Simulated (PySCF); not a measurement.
PySCF input file for C4H6ClF, SMILES C/C(=C(\C)F)Cl, PBE0/def2-TZVP. Coordinates come from a PBE-D3(BJ)/def2-SVP optimisation.

```python
import numpy as np
from pyscf import gto, scf, dft, lo
from pyscf.data import radii
from pyscf.prop.polarizability import rks as pol

mol = gto.M(
    atom='''
    C     0.37985948    2.29013929   -0.00000000
    C    -0.21656847    0.92284636    0.00000000
    F    -1.56687435    0.95279150   -0.00000000
    C     0.42326925   -0.27036079   -0.00000000
    C     1.90055740   -0.50622031    0.00000000
    Cl   -0.54436347   -1.73103996    0.00000000
    H     0.03789747    2.85590032    0.89246090
    H     0.03789747    2.85590032   -0.89246090
    H     1.48343312    2.26926532    0.00000001
    H     2.20158550   -1.09406837    0.89232787
    H     2.47094311    0.44119933   -0.00000000
    H     2.20158550   -1.09406837   -0.89232788
    ''',
    basis='def2-TZVP',
    charge=0,
    spin=0,
    symmetry=True,
    max_memory=1600,
    verbose=4,
)
mf = dft.RKS(mol, xc='pbe0').density_fit(auxbasis='def2-universal-jkfit')
mf.grids.level = 3
mf.conv_tol = 1e-10
mf.max_cycle = 100
mf.kernel()
mf.analyze()

dm = mf.make_rdm1()
dma, dmb = (dm[0], dm[1]) if dm.ndim == 3 else (dm / 2, dm / 2)
S, Zs, sl = mol.intor('int1e_ovlp'), mol.atom_charges(), mol.aoslice_by_atom()[:, 2:]
def atom_sum(d, blocks=sl):
    return np.array([d[p0:p1].sum() for p0, p1 in blocks])
pop = {'Mulliken': (atom_sum(np.diag(dma @ S)), atom_sum(np.diag(dmb @ S)))}
for name, c in (('lowdin', lo.orth_ao(mol, 'lowdin', pre_orth_ao=None)), ('meta_lowdin', lo.orth_ao(mol, 'meta_lowdin'))):
    c = S @ c
    pop[name] = (atom_sum(np.diag(c.T @ dma @ c)), atom_sum(np.diag(c.T @ dmb @ c)))
orbo = mf.mo_coeff[:, mf.mo_occ > 0]
c = S @ lo.vec_lowdin(lo.iao.iao(mol, orbo), S)
ref = lo.iao.reference_mol(mol).aoslice_by_atom()[:, 2:]
pop['IAO'] = (atom_sum(np.diag(c.T @ dma @ c), ref), atom_sum(np.diag(c.T @ dmb @ c), ref))
for name, (a, b) in pop.items():
    print(name, 'charges', (Zs - a - b).round(4), 'spin', (a - b).round(4))
PS, RS = (dma + dmb) @ S, (dma - dmb) @ S
mayer = np.array([[(PS[a:b, c:d] * PS[c:d, a:b].T + RS[a:b, c:d] * RS[c:d, a:b].T).sum() for c, d in sl] for a, b in sl])
c = S @ lo.orth_ao(mol, 'lowdin', pre_orth_ao=None)
wa, wb = c.T @ dma @ c, c.T @ dmb @ c
wiberg = np.array([[2 * (wa[a:b, e:f]**2 + wb[a:b, e:f]**2).sum() for e, f in sl] for a, b in sl])
for i in range(mol.natm):
    for j in range(i):
        if max(mayer[i, j], wiberg[i, j]) > 0.1:
            print(f'bond order {mol.atom_symbol(j)}{j + 1}-{mol.atom_symbol(i)}{i + 1}: Mayer {mayer[i, j]:.3f}, Wiberg (Lowdin) {wiberg[i, j]:.3f}')
# multipoles about the centre of nuclear charge
Zn = np.array([gto.charge(mol.atom_pure_symbol(i)) for i in range(mol.natm)])
O = Zn @ mol.atom_coords() / Zn.sum()
R = mol.atom_coords() - O
with mol.with_common_orig(O):
    r, rr = mol.intor('int1e_r'), mol.intor('int1e_rr').reshape(3, 3, mol.nao, mol.nao)
dip = (Zs @ R - np.einsum('xij,ij->x', r, dma + dmb)) * 2.541746473
q2 = np.einsum('a,ax,ay->xy', Zs, R, R) - np.einsum('xyij,ij->xy', rr, dma + dmb)
quad = (1.5 * q2 - 0.5 * np.trace(q2) * np.eye(3)) * 1.3450342
print('dipole / D', dip.round(4), 'traceless quadrupole (Buckingham) / D A', quad.round(4))
# charges fitted to the electrostatic potential on shells of 1.4 to 2.0 van der Waals radii
rv = radii.VDW[Zn]
leb = dft.LebedevGrid.MakeAngularGrid(50)[:, :3]
pts = np.vstack([p for s in (1.4, 1.6, 1.8, 2.0) for i in range(mol.natm) for p in [mol.atom_coord(i) + s * rv[i] * leb]
                 for p in [p[(np.linalg.norm(p[:, None] - mol.atom_coords(), axis=2) >= s * rv - 1e-6).all(1)]]])
A = 1 / np.linalg.norm(pts[:, None] - mol.atom_coords(), axis=2)
V = A @ Zs - np.hstack([np.einsum('gij,ij->g', mol.intor('int1e_grids', grids=p), dma + dmb) for p in np.array_split(pts, 40)])
n = mol.natm
esp = np.linalg.solve(np.block([[A.T @ A, np.ones((n, 1))], [np.ones((1, n)), np.zeros((1, 1))]]), np.r_[A.T @ V, mol.charge])[:n]
print('ESP charges', esp.round(4))
p = pol.Polarizability(mf)
p.max_cycle_cphf = 60
try:
    alpha = p.polarizability()
except RuntimeError as err:
    print('polarisability failed:', err)
```

Output:

```
[...]
MO #194 (A' #127), energy= 4.24955333381556 occ= 0
MO #195 (A' #128), energy= 4.29625983696277 occ= 0
MO #196 (A" #68), energy= 4.32171610227852 occ= 0
MO #197 (A' #129), energy= 4.35543093920554 occ= 0
MO #198 (A" #69), energy= 4.35711597325809 occ= 0
MO #199 (A' #130), energy= 4.39087219418497 occ= 0
MO #200 (A' #131), energy= 4.51346778183401 occ= 0
MO #201 (A" #70), energy= 4.59951881528881 occ= 0
MO #202 (A' #132), energy= 4.600439883047 occ= 0
MO #203 (A' #133), energy= 4.77244511706013 occ= 0
MO #204 (A' #134), energy= 4.80943523717425 occ= 0
MO #205 (A' #135), energy= 4.99818427223095 occ= 0
MO #206 (A' #136), energy= 5.13323729027711 occ= 0
MO #207 (A' #137), energy= 5.36596651743888 occ= 0
MO #208 (A" #71), energy= 6.8873444117743 occ= 0
MO #209 (A' #138), energy= 6.8974603682353 occ= 0
MO #210 (A" #72), energy= 6.99579060239282 occ= 0
MO #211 (A' #139), energy= 7.05897120825247 occ= 0
MO #212 (A" #73), energy= 7.23207389843834 occ= 0
MO #213 (A' #140), energy= 7.3802634101186 occ= 0
MO #214 (A' #141), energy= 7.48743775937199 occ= 0
MO #215 (A" #74), energy= 8.37668055951227 occ= 0
MO #216 (A' #142), energy= 8.51620735041067 occ= 0
MO #217 (A" #75), energy= 8.77718664691851 occ= 0
MO #218 (A' #143), energy= 8.95052895293491 occ= 0
MO #219 (A' #144), energy= 9.02043790859377 occ= 0
MO #220 (A" #76), energy= 10.7847626221554 occ= 0
MO #221 (A' #145), energy= 10.8496690287769 occ= 0
MO #222 (A' #146), energy= 11.370343917389 occ= 0
MO #223 (A' #147), energy= 22.1880147627619 occ= 0
MO #224 (A' #148), energy= 22.3860624572283 occ= 0
MO #225 (A' #149), energy= 22.4359564663044 occ= 0
MO #226 (A' #150), energy= 23.0111772527247 occ= 0
MO #227 (A' #151), energy= 25.6557926956617 occ= 0
MO #228 (A' #152), energy= 57.3540051999347 occ= 0
 ** Mulliken pop on meta-lowdin orthogonal AOs  **
 ** Mulliken pop  **
pop of  0 C 1s            1.99990
pop of  0 C 2s            1.03110
pop of  0 C 3s            0.00261
pop of  0 C 4s            0.00126
pop of  0 C 5s            0.00005
pop of  0 C 2px           1.11904
pop of  0 C 2py           1.04232
pop of  0 C 2pz           1.13772
pop of  0 C 3px           0.00388
pop of  0 C 3py           0.00327
pop of  0 C 3pz           0.00187
pop of  0 C 4px           0.00034
pop of  0 C 4py           0.00065
pop of  0 C 4pz           0.00031
pop of  0 C 3dxy          0.00097
pop of  0 C 3dyz          0.00120
pop of  0 C 3dz^2         0.00129
pop of  0 C 3dxz          0.00070
pop of  0 C 3dx2-y2       0.00157
pop of  0 C 4dxy          0.00023
pop of  0 C 4dyz          0.00017
pop of  0 C 4dz^2         0.00009
pop of  0 C 4dxz          0.00007
pop of  0 C 4dx2-y2       0.00037
pop of  0 C 4f-3          0.00008
pop of  0 C 4f-2          0.00010
pop of  0 C 4f-1          0.00087
pop of  0 C 4f+0          0.00002
pop of  0 C 4f+1          0.00042
pop of  0 C 4f+2          0.00006
pop of  0 C 4f+3          0.00075
pop of  1 C 1s            1.99991
pop of  1 C 2s            0.93094
pop of  1 C 3s            0.00592
pop of  1 C 4s            0.00045
pop of  1 C 5s            0.00016
pop of  1 C 2px           0.69544
pop of  1 C 2py           1.03259
pop of  1 C 2pz           1.02697
pop of  1 C 3px           0.00921
pop of  1 C 3py           0.00551
pop of  1 C 3pz           0.00249
pop of  1 C 4px           0.00044
pop of  1 C 4py           0.00077
pop of  1 C 4pz           0.00016
pop of  1 C 3dxy          0.00352
pop of  1 C 3dyz          0.00133
pop of  1 C 3dz^2         0.00168
pop of  1 C 3dxz          0.00422
pop of  1 C 3dx2-y2       0.00147
pop of  1 C 4dxy          0.00034
pop of  1 C 4dyz          0.00009
pop of  1 C 4dz^2         0.00010
pop of  1 C 4dxz          0.00014
pop of  1 C 4dx2-y2       0.00089
pop of  1 C 4f-3          0.00036
pop of  1 C 4f-2          0.00006
pop of  1 C 4f-1          0.00063
pop of  1 C 4f+0          0.00050
pop of  1 C 4f+1          0.00047
pop of  1 C 4f+2          0.00010
pop of  1 C 4f+3          0.00087
pop of  2 F 1s            1.99997
pop of  2 F 2s            1.83475
pop of  2 F 3s            0.00401
pop of  2 F 4s            0.00053
pop of  2 F 5s            0.00002
pop of  2 F 2px           1.53255
pop of  2 F 2py           1.96119
pop of  2 F 2pz           1.91715
pop of  2 F 3px           0.00126
pop of  2 F 3py           0.00393
pop of  2 F 3pz           0.00207
pop of  2 F 4px           0.00019
pop of  2 F 4py           0.00026
pop of  2 F 4pz           0.00029
pop of  2 F 3dxy          0.00124
pop of  2 F 3dyz          0.00003
pop of  2 F 3dz^2         0.00111
pop of  2 F 3dxz          0.00143
pop of  2 F 3dx2-y2       0.00314
pop of  2 F 4dxy          0.00014
pop of  2 F 4dyz          0.00001
pop of  2 F 4dz^2         0.00013
pop of  2 F 4dxz          0.00011
pop of  2 F 4dx2-y2       0.00033
pop of  2 F 4f-3          0.00006
pop of  2 F 4f-2          0.00000
pop of  2 F 4f-1          0.00000
pop of  2 F 4f+0          0.00003
pop of  2 F 4f+1          0.00008
pop of  2 F 4f+2          0.00005
pop of  2 F 4f+3          0.00013
pop of  3 C 1s            1.99991
pop of  3 C 2s            0.99111
pop of  3 C 3s            0.00430
pop of  3 C 4s            0.00087
pop of  3 C 5s            0.00010
pop of  3 C 2px           0.97998
pop of  3 C 2py           0.92313
pop of  3 C 2pz           1.11129
pop of  3 C 3px           0.00438
pop of  3 C 3py           0.00445
pop of  3 C 3pz           0.00356
pop of  3 C 4px           0.00080
pop of  3 C 4py           0.00125
pop of  3 C 4pz           0.00029
pop of  3 C 3dxy          0.00226
pop of  3 C 3dyz          0.00256
pop of  3 C 3dz^2         0.00261
pop of  3 C 3dxz          0.00102
pop of  3 C 3dx2-y2       0.00194
pop of  3 C 4dxy          0.00039
pop of  3 C 4dyz          0.00010
pop of  3 C 4dz^2         0.00013
pop of  3 C 4dxz          0.00011
pop of  3 C 4dx2-y2       0.00040
pop of  3 C 4f-3          0.00023
pop of  3 C 4f-2          0.00003
pop of  3 C 4f-1          0.00069
pop of  3 C 4f+0          0.00065
pop of  3 C 4f+1          0.00062
pop of  3 C 4f+2          0.00007
pop of  3 C 4f+3          0.00116
pop of  4 C 1s            1.99990
pop of  4 C 2s            1.03093
pop of  4 C 3s            0.00242
pop of  4 C 4s            0.00117
pop of  4 C 5s            0.00004
pop of  4 C 2px           1.01108
pop of  4 C 2py           1.13411
pop of  4 C 2pz           1.13796
pop of  4 C 3px           0.00355
pop of  4 C 3py           0.00270
pop of  4 C 3pz           0.00176
pop of  4 C 4px           0.00068
pop of  4 C 4py           0.00026
pop of  4 C 4pz           0.00023
pop of  4 C 3dxy          0.00073
pop of  4 C 3dyz          0.00136
pop of  4 C 3dz^2         0.00130
pop of  4 C 3dxz          0.00057
pop of  4 C 3dx2-y2       0.00141
pop of  4 C 4dxy          0.00048
pop of  4 C 4dyz          0.00014
pop of  4 C 4dz^2         0.00009
pop of  4 C 4dxz          0.00006
pop of  4 C 4dx2-y2       0.00007
pop of  4 C 4f-3          0.00008
pop of  4 C 4f-2          0.00008
pop of  4 C 4f-1          0.00105
pop of  4 C 4f+0          0.00002
pop of  4 C 4f+1          0.00023
pop of  4 C 4f+2          0.00007
pop of  4 C 4f+3          0.00068
pop of  5 Cl 1s           1.99999
pop of  5 Cl 2s           1.99975
pop of  5 Cl 3s           1.86827
pop of  5 Cl 4s           0.00286
pop of  5 Cl 5s           0.00017
pop of  5 Cl 2px          1.99994
pop of  5 Cl 2py          1.99992
pop of  5 Cl 2pz          1.99994
pop of  5 Cl 3px          1.76266
pop of  5 Cl 3py          1.46130
pop of  5 Cl 3pz          1.93949
pop of  5 Cl 4px          0.00320
pop of  5 Cl 4py          0.00419
pop of  5 Cl 4pz          0.00182
pop of  5 Cl 5px          0.00018
pop of  5 Cl 5py          0.00020
pop of  5 Cl 5pz          0.00016
pop of  5 Cl 6px          0.00011
pop of  5 Cl 6py          0.00012
pop of  5 Cl 6pz          0.00006
pop of  5 Cl 3dxy         0.00641
pop of  5 Cl 3dyz         0.00422
pop of  5 Cl 3dz^2        0.00256
pop of  5 Cl 3dxz         0.00138
pop of  5 Cl 3dx2-y2      0.00267
pop of  5 Cl 4dxy         0.00015
pop of  5 Cl 4dyz         0.00003
pop of  5 Cl 4dz^2        0.00002
pop of  5 Cl 4dxz         0.00005
pop of  5 Cl 4dx2-y2      0.00037
pop of  5 Cl 4f-3         0.00021
pop of  5 Cl 4f-2         0.00014
pop of  5 Cl 4f-1         0.00017
pop of  5 Cl 4f+0         0.00010
pop of  5 Cl 4f+1         0.00008
pop of  5 Cl 4f+2         0.00005
pop of  5 Cl 4f+3         0.00036
pop of  6 H 1s            0.85717
pop of  6 H 2s            0.00471
pop of  6 H 3s            0.00237
pop of  6 H 2px           0.00011
pop of  6 H 2py           0.00026
pop of  6 H 2pz           0.00047
pop of  7 H 1s            0.85717
pop of  7 H 2s            0.00471
pop of  7 H 3s            0.00237
pop of  7 H 2px           0.00011
pop of  7 H 2py           0.00026
pop of  7 H 2pz           0.00047
pop of  8 H 1s            0.86356
pop of  8 H 2s            0.00372
pop of  8 H 3s            0.00202
pop of  8 H 2px           0.00079
pop of  8 H 2py           0.00007
pop of  8 H 2pz           0.00003
pop of  9 H 1s            0.86036
pop of  9 H 2s            0.00445
pop of  9 H 3s            0.00238
pop of  9 H 2px           0.00012
pop of  9 H 2py           0.00025
pop of  9 H 2pz           0.00047
pop of  10 H 1s           0.87105
pop of  10 H 2s           0.00367
pop of  10 H 3s           0.00196
pop of  10 H 2px          0.00035
pop of  10 H 2py          0.00048
pop of  10 H 2pz          0.00004
pop of  11 H 1s           0.86036
pop of  11 H 2s           0.00445
pop of  11 H 3s           0.00238
pop of  11 H 2px          0.00012
pop of  11 H 2py          0.00025
pop of  11 H 2pz          0.00047
 [note: PySCF takes these on meta-Lowdin orbitals]
 ** Mulliken atomic charges  **
charge of    0C =     -0.35328
charge of    1C =      0.27228
charge of    2F =     -0.26615
charge of    3C =     -0.04039
charge of    4C =     -0.33523
charge of    5Cl =     -0.06329
charge of    6H =      0.13493
charge of    7H =      0.13493
charge of    8H =      0.12982
charge of    9H =      0.13197
charge of   10H =      0.12245
charge of   11H =      0.13197
Dipole moment(X, Y, Z, Debye):  2.46575,  1.70478, -0.00000
Mulliken charges [-0.3697  0.1809 -0.183   0.0136 -0.3464 -0.111   0.1449  0.1449  0.1245
  0.1436  0.1139  0.1436] spin [0. 0. 0. 0. 0. 0. 0. 0. 0. 0. 0. 0.]
lowdin charges [-0.274  -0.333   0.1832 -0.4704 -0.3023  0.3754  0.1408  0.1408  0.1349
  0.1368  0.1311  0.1368] spin [0. 0. 0. 0. 0. 0. 0. 0. 0. 0. 0. 0.]
meta_lowdin charges [-0.3533  0.2723 -0.2661 -0.0404 -0.3352 -0.0633  0.1349  0.1349  0.1298
  0.132   0.1225  0.132 ] spin [0. 0. 0. 0. 0. 0. 0. 0. 0. 0. 0. 0.]
IAO charges [-0.4384  0.2804 -0.2744 -0.0643 -0.4188 -0.0399  0.1643  0.1643  0.1561
  0.161   0.1487  0.161 ] spin [0. 0. 0. 0. 0. 0. 0. 0. 0. 0. 0. 0.]
bond order C1-C2: Mayer 1.027, Wiberg (Lowdin) 1.285
bond order C1-F3: Mayer -0.004, Wiberg (Lowdin) 0.113
bond order C2-F3: Mayer 1.068, Wiberg (Lowdin) 1.687
bond order C1-C4: Mayer 0.005, Wiberg (Lowdin) 0.201
bond order C2-C4: Mayer 1.790, Wiberg (Lowdin) 1.864
bond order F3-C4: Mayer 0.004, Wiberg (Lowdin) 0.164
bond order C2-C5: Mayer 0.034, Wiberg (Lowdin) 0.209
bond order C4-C5: Mayer 0.962, Wiberg (Lowdin) 1.307
bond order C2-Cl6: Mayer 0.069, Wiberg (Lowdin) 0.220
bond order C4-Cl6: Mayer 1.053, Wiberg (Lowdin) 1.619
bond order C5-Cl6: Mayer 0.013, Wiberg (Lowdin) 0.141
bond order C1-H7: Mayer 0.949, Wiberg (Lowdin) 0.882
bond order C1-H8: Mayer 0.949, Wiberg (Lowdin) 0.882
bond order C1-H9: Mayer 0.967, Wiberg (Lowdin) 0.885
bond order C5-H10: Mayer 0.953, Wiberg (Lowdin) 0.886
bond order C5-H11: Mayer 0.968, Wiberg (Lowdin) 0.883
bond order C5-H12: Mayer 0.953, Wiberg (Lowdin) 0.886
dipole / D [ 2.4658  1.7048 -0.    ] traceless quadrupole (Buckingham) / D A [[-0.7135  1.0363 -0.    ]
 [ 1.0363  2.2853  0.    ]
 [-0.      0.     -1.5718]]
ESP charges [-0.4994  0.3886 -0.2126 -0.0729 -0.5496 -0.0828  0.1594  0.1594  0.1541
  0.1903  0.1752  0.1903]
Isotropic polarizability 63.4497087919
Polarizability anisotropy 33.6899993932
```

Self-consistency was reached.
